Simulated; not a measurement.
The numbers below are computed, except where a source is named.
The protactinium ion Pa6+ is in [Hg] 6p5. Level of theory: scalar-relativistic Kohn-Sham, PBEsol, spin-polarised, spherical densities, finite nucleus; Fermi nuclear charge, rms radius of each element as measured or else 0.836 A^(1/3) + 0.57 fm (a radial shooting solver on a logarithmic mesh with Libxc functionals). Open shells are filled with parallel spins first. One electron is removed from 6p, 5d, 6s, 5p in turn, with full relaxation. Which removal costs least, and what does each cost?

Answer. 6p 88.620 eV; 6s 116.32 eV; 5d 172.86 eV; 5p 278.67 eV. The 6p electron leaves first.

Time and hardware: 5 timed runs behind this took 0.27 s of wall time each, on one thread (processor not recorded).
